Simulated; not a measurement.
All-electron atom: Ag3+ in [Ar] 3d10 4p6 4d10 (not the ground configuration). Method: scalar-relativistic Kohn-Sham, PW91, spin-polarised, spherical densities, finite nucleus; Fermi nuclear charge, rms radius 4.5454 fm; computed with a radial shooting solver on a logarithmic mesh with Libxc functionals.

Unscreened Slater integrals over Kohn-Sham orbitals (eV). They are taken over the spin-up orbitals. Empty in this configuration: 4s.

F0(4d,4d): 20.258
F2(4d,4d): 10.193
F4(4d,4d): 6.7072
F0(4d,4p): 22.299
F2(4d,4p): 11.148
G1(4d,4p): 14.092
G3(4d,4p): 8.6574
F0(4d,3d): 27.280
F2(4d,3d): 5.5312
F4(4d,3d): 2.4634
G0(4d,3d): 1.7554
G2(4d,3d): 2.0387
G4(4d,3d): 1.5525
F0(4d,3p): 27.008
F2(4d,3p): 5.5544
G1(4d,3p): 1.1904
G3(4d,3p): 1.2172
F0(4d,4s): 22.982
G2(4d,4s): 10.488
F0(4p,4p): 25.089
F2(4p,4p): 13.177
F0(4p,3d): 32.466
F2(4p,3d): 7.7931
G1(4p,3d): 2.4771
G3(4p,3d): 2.4207
F0(4p,3p): 32.221
F2(4p,3p): 8.1817
G0(4p,3p): 2.0820
G2(4p,3p): 2.4855
F0(4p,4s): 26.076
G1(4p,4s): 17.722
F0(3d,3d): 71.613
F2(3d,3d): 35.657
F4(3d,3d): 22.742
F0(3d,3p): 68.507
F2(3d,3p): 33.134
G1(3d,3p): 38.141
G3(3d,3p): 24.463
F0(3d,4s): 34.667
G2(3d,4s): 2.8447
F0(3p,3p): 66.706
F2(3p,3p): 33.604
F0(3p,4s): 34.390
G1(3p,4s): 2.8340
F0(4s,4s): 27.205

The run behind this took 0.22 s (wall time) on one thread (processor not recorded).
